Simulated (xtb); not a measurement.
BaCl2 (SMILES [Cl][Ba][Cl]), singlet, geometry from GFN2-xTB (such geometries of metal compounds can be far from the true shape).

Input for xtb:
```
$ xtb mol.xyz --gfn 0 --etemp 10 --json

# file mol.xyz
3

Ba     0.29970232     0.35674088     0.39460706
Cl     0.97266002    -0.25073526    -2.06809506
Cl    -1.95991471    -0.92441117     0.76821298
```

**Question.** What does this run give for the HOMO-LUMO gap, total energy (a free energy at this electronic temperature), partial charges in atom order?

**Answer.** 
The HOMO-LUMO gap comes out as 7.90 eV and the total energy (a free energy at this electronic temperature) comes out as -9.3715 Eh. The partial charges in atom order comes out as Ba1 0.38, Cl2 -0.19, Cl3 -0.19.
